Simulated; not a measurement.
Results of a calculation; reference values are marked as such.
All-electron atom: Rh+ in [Kr] 4d8. Code: a radial shooting solver on a logarithmic mesh with Libxc functionals. Model: non-relativistic Kohn-Sham, r2SCAN, spin-polarised, spherical densities, point nucleus; open shells are filled with parallel spins first (spin-orbit coupling, left out, can overturn this in heavy ions); meta-GGA in the generalised Kohn-Sham scheme; relativity is left out, which matters for an element this heavy.

X-ray form factor f0, the Fourier transform of the density (f0(0) = 44):

sin(theta)/lambda (1/angstrom),f0 (electrons)
0.05,43.345
0.1,41.547
0.15,39.005
0.2,36.146
0.25,33.296
0.3,30.648
0.4,26.251
0.5,23.026
0.6,20.658
0.8,17.195
1,14.297
1.25,11.128
1.5,8.722
2,6.131

Cost: the calculation behind this took 0.21 s of wall time on one thread (processor not recorded).
